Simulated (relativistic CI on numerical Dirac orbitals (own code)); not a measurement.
# Energy levels of Cm4+

These numbers are calculated, not measured: Dirac-Coulomb-Breit CI, orbitals from a KLI potential per configuration, a model potential for QED, valence Slater integrals scaled by 0.85 (own radial code, finite nucleus).

CI space (outside the closed core [Rn]): 5f6.

The lowest level is 5f6 7F_0, with 45 % of that term; Hund's rules for 5f6 give 7F with J = 0, in agreement.

| No. | Configuration | Term | J | E (eV) | % | Landé g | Lifetime (s) |
| --- | --- | --- | --- | --- | --- | --- | --- |
| 1 | 5f6 | 7F | 0 | 0.0000 | 45 |  |  |
| 2 | 5f6 | 7F | 1 | 0.4210 | 64 | 1.497 | 3.57e-01 |
| 3 | 5f6 | 7F | 2 | 0.8212 | 78 | 1.483 | 3.16e-01 |
| 4 | 5f6 | 7F | 3 | 1.1646 | 84 | 1.472 | 4.84e-01 |
| 5 | 5f6 | 7F | 4 | 1.4572 | 84 | 1.463 | 8.78e-01 |
| 6 | 5f6 | 7F | 5 | 1.6951 | 79 | 1.451 | 2.18e+00 |
| 7 | 5f6 | 7F | 0 | 1.8330 | 47 |  | 1.50e-02 |
| 8 | 5f6 | 7F | 6 | 1.8361 | 63 | 1.415 | 2.01e+01 |
| 9 | 5f6 | 5D | 1 | 2.5285 | 46 | 1.446 | 1.69e-02 |
| 10 | 5f6 | 5L | 6 | 2.7507 | 40 | 0.905 | 1.53e-01 |
| 11 | 5f6 | 5D | 2 | 3.1786 | 68 | 1.415 | 2.11e-02 |
| 12 | 5f6 | 5G | 2 | 3.2359 | 44 | 0.646 | 2.95e-02 |
| 13 | 5f6 | 5H | 3 | 3.3698 | 32 | 0.825 | 3.08e-02 |
| 14 | 5f6 | 5L | 7 | 3.3709 | 62 | 0.976 | 1.55e-01 |
| 15 | 5f6 | 5H | 5 | 3.4306 | 26 | 1.064 | 3.34e-02 |
| 16 | 5f6 | 5H | 4 | 3.5095 | 33 | 0.972 | 3.19e-02 |
| 17 | 5f6 | 5L | 6 | 3.5537 | 28 | 1.089 | 3.69e-02 |
| 18 | 5f6 | 5D | 3 | 3.7294 | 55 | 1.332 | 5.46e-02 |
| 19 | 5f6 | 5L | 8 | 3.7521 | 70 | 1.049 | 6.65e-01 |
| 20 | 5f6 | 5L | 10 | 3.9135 | 52 | 1.128 |  |
| 21 | 5f6 | 5L | 9 | 3.9879 | 73 | 1.112 | 2.89e+00 |
| 22 | 5f6 | 5G | 4 | 4.0028 | 28 | 1.169 | 1.45e-01 |
| 23 | 5f6 | 5D | 0 | 4.0888 | 53 |  | 1.16e-02 |
| 24 | 5f6 | 5G | 2 | 4.1373 | 30 | 1.054 | 2.52e-02 |
| 25 | 5f6 | 5H | 7 | 4.1727 | 41 | 1.163 | 8.79e-02 |
| 26 | 5f6 | 5K | 5 | 4.1845 | 22 | 1.047 | 6.30e-02 |
| 27 | 5f6 | 5G | 3 | 4.1929 | 50 | 1.066 | 2.14e-02 |
| 28 | 5f6 | 5H | 3 | 4.3256 | 38 | 0.958 | 1.79e-02 |
| 29 | 5f6 | 5I | 4 | 4.3405 | 36 | 0.904 | 5.33e-02 |
| 30 | 5f6 | 5I | 6 | 4.3681 | 22 | 1.118 | 4.04e-02 |
| 31 | 5f6 | 5I | 5 | 4.4052 | 37 | 1.063 | 3.15e-02 |
| 32 | 5f6 | 5G | 4 | 4.4070 | 31 | 1.028 | 4.09e-02 |
| 33 | 5f6 | 5K | 5 | 4.4793 | 27 | 1.023 | 3.99e-02 |
| 34 | 5f6 | 5F | 1 | 4.5015 | 66 | 0.322 | 1.23e-02 |
| 35 | 5f6 | 5D | 4 | 4.6874 | 42 | 1.246 | 1.95e-02 |
| 36 | 5f6 | 5I | 8 | 4.7216 | 42 | 1.137 | 1.65e-01 |
| 37 | 5f6 | 5H | 6 | 4.7504 | 31 | 1.096 | 7.86e-02 |
| 38 | 5f6 | 5G | 2 | 4.7856 | 46 | 0.779 | 1.88e-02 |
| 39 | 5f6 | 3O | 10 | 4.8367 | 50 | 1.006 | 9.12e-02 |
| 40 | 5f6 | 5K | 7 | 4.8729 | 35 | 1.101 | 2.66e-01 |
| 41 | 5f6 | 5K | 8 | 4.8794 | 31 | 1.090 | 1.57e-01 |
| 42 | 5f6 | 5K | 6 | 4.8881 | 41 | 0.993 | 9.20e-02 |
| 43 | 5f6 | 5H | 5 | 4.9211 | 39 | 1.051 | 5.49e-02 |
| 44 | 5f6 | 5G | 3 | 4.9615 | 33 | 1.022 | 3.35e-02 |
| 45 | 5f6 | 5P | 2 | 5.0146 | 25 | 1.127 | 7.01e-02 |

Energies count from the lowest computed level; lifetimes are radiative, by E1, M1, E2, M2 decay to levels of this space only; some are left blank where a channel outside the calculation adds to the decay or the decay crosses a small, uncertain gap.

The mean weight of the leading LS term, summed over parents, in these 45 levels is 46 %, and that of the leading jj configuration (from the same eigenvectors) 50 %.

One configuration and one scale for all Slater integrals: terms of lower spin can come out thousands of cm⁻¹ low, and their order can be wrong.

LS names give the leading component of a level, which can be under half, so a name can repeat, a term be missing and a line seem to break the LS rules.

Run time: the run behind this needed 0.22 s (wall time) on one thread (processor not recorded).
